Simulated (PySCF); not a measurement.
Several compounds and their computed core spectra got separated.

Theory: PySCF 2.14.0, delta-SCF UKS SCAN, pcX-2 on the ionised atom, pcseg-1 elsewhere, spin-free X2C. Geometries: PBE0-D3(BJ)/def2-SVP; isolated species, one conformer each.

Line lists (1s up to Mg, 2p3/2 beyond, nothing for As or Ge; areas count atoms within a level, one atom standing for each set equivalent by bonding):
1. C 1s: 289.65 (area 1), 289.93 (area 1), 289.97 (area 1), 290.04 (area 1), 290.41 (area 2), 290.47 (area 1) eV
2. C 1s: 295.79 eV; P 2p3/2: 143.05 eV
3. C 1s: 290.00 (area 1), 290.69 (area 1), 291.44 (area 1) eV

Structures:
A. `C(C#C)[AsH2]`
B. `C[P+](C)(C)C`
C. `C1=C(C2CC2)[CH2][GeH2][CH2]1`

Which list belongs to which compound?

- 1 = C: no other candidate has these counts of sites. C 1s: 289.65 alkene CH carbon, 289.93 sp3 carbon bound to germanium, 289.97 sp3 carbon bound to germanium, 290.04 fully substituted alkene carbon, 290.41 three-membered-ring carbon (×2), 290.47 allylic carbon.
- 2 = B: no other candidate has this set of levels. C 1s: 295.79 sp3 carbon bound to phosphorus (×4); P 2p3/2: 143.05 phosphonium phosphorus.
- 3 = A: no other candidate has these counts of sites. C 1s: 290.00 terminal alkyne carbon, 290.69 alkyne carbon, 291.44 propargylic carbon.

2p3/2 and 2p1/2 are the ΔSCF energy of one spin-free 2p hole plus the eigenvalues of a spin–orbit and ligand-field matrix of the shell. 1 of these hole states is spin-contaminated (⟨S²⟩ 0.87, against 0.75; counted from 0.85) and less certain.

Time and hardware: 3 timed runs behind this (inputs of 9 to 20 atoms) took 15 s to 7.8 min of wall time each, on one thread of Arm Neoverse V2 or Intel Xeon at 2.5 GHz (where recorded). Some hosts were shared with other jobs, which can slow a run.
